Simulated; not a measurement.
Spin polarisation of the 6d9 shell in neutral darmstadtium. Start: [Rn] 5f14 6d(up 4.5, down 4.5) 7s(up 0.5, down 0.5); electrons of 6d are moved from spin down to spin up, other shells keep equal spins. All-electron calculation, scalar-relativistic Kohn-Sham, PBE, spin-polarised, spherical densities, finite nucleus; Fermi nuclear charge, rms radius of each element as measured or else 0.836 A^(1/3) + 0.57 fm. Program: a radial shooting solver on a logarithmic mesh with Libxc functionals.

moment (Bohr magnetons)  E - E(0) (eV)  e(6d up) (eV)  e(6d down) (eV)  7s down minus up (eV)  6p down minus up (eV)
0                                0.000         -5.708           -5.708                  0.000                  0.000
0.25                            -0.008         -5.772           -5.642                  0.099                  0.106
0.5                             -0.032         -5.834           -5.575                  0.198                  0.211
0.75                            -0.073         -5.896           -5.506                  0.297                  0.317
1                               -0.130         -5.955           -5.436                  0.396                  0.423

At moment 1 the spin-polarisation energy is -0.130 eV and the 6d exchange splitting 0.519 eV, that is 0.519 eV per Bohr magneton; E = -I m^2/4 would give I = 0.519 eV.

Run times: 5 timed runs behind this needed 0.48 s of wall time each, on one thread (processor not recorded).
